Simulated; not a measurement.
Born–Oppenheimer molecular dynamics of C3H10ClGa (15 atoms, charge 0, multiplicity 1). It starts at the highest image of a converged band. Of that band: Neighbouring images differ by up to 1.4 eV, so the band resolves the path poorly. A vibrational analysis at the climbing image gives one clearly imaginary mode, 1403i cm⁻¹, and a faint second one (29i cm⁻¹) that may be numerical noise or a soft torsion: probably a first-order saddle point.

Theory: RHF/def2-SVP.

| Quantity | Value |
| --- | --- |
| ensemble | NVE (velocity Verlet) |
| time step | 0.5 fs |
| steps asked | 200 |
| starting velocities drawn for | 300 K |
| seed | 7800 |

First frame:

```xyz
15
Properties=species:S:1:pos:R:3
Ga 0.098 0.288 -0.202
H 0.041 -0.285 1.431
C 1.950 0.274 -0.887
H 2.227 -0.731 -1.215
H 2.054 0.945 -1.743
H 2.653 0.588 -0.115
C -1.687 0.209 -1.069
H -2.331 -0.433 -0.463
H -2.121 1.211 -1.001
C -1.685 -0.267 -2.527
H -2.694 -0.271 -2.946
H -1.074 0.377 -3.165
H -1.294 -1.283 -2.625
Cl -0.022 2.278 1.525
H 0.007 0.771 1.706
```

(1) How far do the bonds stretch over the last three quarters of this one trajectory? (Pairs bonded in most of those frames.)

## Answers

(1) 
| bond | mean (Å) | spread (Å) | shortest | longest |
| --- | --- | --- | --- | --- |
| Ga1–C3 | 1.977 | 0.010 | 1.96 | 1.99 |
| Ga1–C7 | 1.980 | 0.015 | 1.95 | 2.00 |
| Ga1–Cl14 | 2.246 | 0.204 | 1.95 | 2.56 |
| H2–H15 | 0.753 | 0.044 | 0.69 | 0.82 |
| C3–H4 | 1.092 | 0.016 | 1.07 | 1.12 |
| C3–H5 | 1.097 | 0.025 | 1.06 | 1.14 |
| C3–H6 | 1.091 | 0.003 | 1.08 | 1.10 |
| C7–H8 | 1.098 | 0.022 | 1.06 | 1.13 |
| C7–H9 | 1.094 | 0.010 | 1.07 | 1.11 |
| C7–C10 | 1.541 | 0.041 | 1.47 | 1.61 |
| C10–H11 | 1.095 | 0.025 | 1.05 | 1.14 |
| C10–H12 | 1.098 | 0.032 | 1.05 | 1.14 |
| C10–H13 | 1.098 | 0.036 | 1.03 | 1.16 |

Mean temperature of the second half: 988 K. The conserved energy stayed within 0.32 meV per atom of its start (net change 0.014 meV per atom), so the integration is sound. The kinetic energy rose, since the run started high on the potential surface and went downhill. It ends in pieces (C3H8ClGa + H2), so much of that is their flight and rotation, not heat. A run of 0.1 ps of so small a system gives no equilibrium averages. The orbitals stay closed-shell, which can raise the energy where a bond breaks towards radicals; this wasn't checked here.

Time of the run: 4.6 min on 4 threads of Arm Neoverse V2, on a shared host, peak memory 0.42 GiB.
